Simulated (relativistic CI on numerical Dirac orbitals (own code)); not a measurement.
## Inner-shell lines of Md⁸⁴⁺

Method of calculation: Dirac-Coulomb-Breit CI, KLI orbitals optimised for each configuration, a model potential for QED, unscaled Slater integrals (own radial code, finite nucleus).

CI space (outside the closed core 1s2 2s2): 2p6 3s2 3p5, 2p5 3s2 3p5 3d, 2p5 3s2 3p5 4s, 2p5 3s2 3p5 4d, 2p5 3s 3p6 4d, 2p5 3s 3p6 4s, 2p6 3s 3p6. Levels of other configurations are missing.

The table holds the strongest lines. The upper levels have an inner-shell vacancy. Auger decay, open to those above the ionisation limit, is not computed, and radiative decays to configurations outside the model are missing too. Absolute energies can be off by a few tenths of a per cent, so close lines can change order. LS names give the leading component, which can be well under half, for lower levels too. Brackets number the levels in order of energy.

```tsv
E (eV)	Upper	Lower	A (s⁻¹)	gA (s⁻¹)
17148.7	2p5 3s2 3p5 3d 4D_5/2 [6]	2p6 3s2 3p5 2P°_3/2 [1]	3.00e+14	1.80e+15
17186.5	2p5 3s2 3p5 3d 4D_3/2 [33]	2p6 3s2 3p5 2P°_1/2 [2]	5.43e+14	2.17e+15
17547.4	2p5 3s2 3p5 3d 2D_5/2 [24]	2p6 3s2 3p5 2P°_3/2 [1]	5.65e+15	3.39e+16
17550.8	2p5 3s2 3p5 3d 2P_1/2 [25]	2p6 3s2 3p5 2P°_3/2 [1]	1.87e+15	3.74e+15
17571.3	2p5 3s2 3p5 3d 2P_3/2 [26]	2p6 3s2 3p5 2P°_3/2 [1]	8.06e+15	3.22e+16
17579.3	2p5 3s2 3p5 3d 2P_1/2 [44]	2p6 3s2 3p5 2P°_1/2 [2]	9.56e+15	1.91e+16
17582.5	2p5 3s2 3p5 3d 2D_5/2 [27]	2p6 3s2 3p5 2P°_3/2 [1]	5.32e+14	3.19e+15
17586.0	2p5 3s2 3p5 3d 2S_1/2 [28]	2p6 3s2 3p5 2P°_3/2 [1]	7.47e+15	1.49e+16
17586.1	2p5 3s2 3p5 3d 2D_3/2 [45]	2p6 3s2 3p5 2P°_1/2 [2]	9.45e+15	3.78e+16
17587.9	2p5 3s2 3p5 3d 2P_3/2 [29]	2p6 3s2 3p5 2P°_3/2 [1]	1.28e+15	5.14e+15
17596.7	2p5 3s2 3p5 3d 2D_5/2 [30]	2p6 3s2 3p5 2P°_3/2 [1]	3.20e+15	1.92e+16
22733.2	2p5 3s2 3p5 4d 2D_5/2 [70]	2p6 3s2 3p5 2P°_3/2 [1]	1.01e+15	6.05e+15
22739.5	2p5 3s2 3p5 4d 2S_1/2 [72]	2p6 3s2 3p5 2P°_3/2 [1]	2.19e+15	4.38e+15
22739.5	2p5 3s2 3p5 4d 2P_3/2 [73]	2p6 3s2 3p5 2P°_3/2 [1]	1.19e+15	4.76e+15
22771.4	2p5 3s 3p6 4d 2P°_1/2 [131]	2p6 3s 3p6 2S_1/2 [3]	3.06e+15	6.13e+15
22778.7	2p5 3s 3p6 4d 2P°_3/2 [132]	2p6 3s 3p6 2S_1/2 [3]	2.81e+15	1.12e+16
22782.0	2p5 3s2 3p5 4d 2D_5/2 [77]	2p6 3s2 3p5 2P°_3/2 [1]	1.45e+15	8.72e+15
22782.8	2p5 3s2 3p5 4d 2P_3/2 [78]	2p6 3s2 3p5 2P°_3/2 [1]	1.57e+15	6.28e+15
22791.3	2p5 3s2 3p5 4d 2P_1/2 [116]	2p6 3s2 3p5 2P°_1/2 [2]	2.96e+15	5.92e+15
22792.4	2p5 3s2 3p5 4d 2D_3/2 [117]	2p6 3s2 3p5 2P°_1/2 [2]	2.90e+15	1.16e+16
22813.6	2p5 3s2 3p5 4d 2D_5/2 [79]	2p6 3s2 3p5 2P°_3/2 [1]	3.58e+14	2.15e+15
23382.2	2p5 3s2 3p5 3d 4P_1/2 [88]	2p6 3s2 3p5 2P°_3/2 [1]	6.23e+15	1.25e+16
23387.6	2p5 3s2 3p5 3d 2D_3/2 [134]	2p6 3s2 3p5 2P°_1/2 [2]	5.44e+15	2.18e+16
23390.0	2p5 3s2 3p5 3d 2D_5/2 [89]	2p6 3s2 3p5 2P°_3/2 [1]	6.62e+15	3.97e+16
23394.3	2p5 3s2 3p5 3d 2P_3/2 [90]	2p6 3s2 3p5 2P°_3/2 [1]	6.55e+15	2.62e+16
23422.1	2p5 3s2 3p5 3d 2P_1/2 [135]	2p6 3s2 3p5 2P°_1/2 [2]	6.73e+15	1.35e+16
23462.3	2p5 3s2 3p5 3d 2D_3/2 [136]	2p6 3s2 3p5 2P°_1/2 [2]	1.27e+15	5.07e+15
28806.4	2p5 3s2 3p5 4d 2D_3/2 [167]	2p6 3s2 3p5 2P°_1/2 [2]	1.43e+15	5.72e+15
28811.7	2p5 3s2 3p5 4d 4P_1/2 [149]	2p6 3s2 3p5 2P°_3/2 [1]	2.22e+15	4.43e+15
28811.9	2p5 3s2 3p5 4d 2P_1/2 [168]	2p6 3s2 3p5 2P°_1/2 [2]	2.43e+15	4.85e+15
28815.1	2p5 3s2 3p5 4d 2D_5/2 [150]	2p6 3s2 3p5 2P°_3/2 [1]	2.21e+15	1.33e+16
28818.9	2p5 3s2 3p5 4d 2P_3/2 [151]	2p6 3s2 3p5 2P°_3/2 [1]	2.30e+15	9.20e+15
28823.5	2p5 3s 3p6 4d 4D°_1/2 [176]	2p6 3s 3p6 2S_1/2 [3]	2.36e+15	4.71e+15
28823.8	2p5 3s 3p6 4d 2P°_3/2 [177]	2p6 3s 3p6 2S_1/2 [3]	2.34e+15	9.38e+15
28892.5	2p5 3s2 3p5 4d 2D_3/2 [169]	2p6 3s2 3p5 2P°_1/2 [2]	9.71e+14	3.88e+15
```

Timing: the calculation behind this took 0.33 s on one thread (processor not recorded).
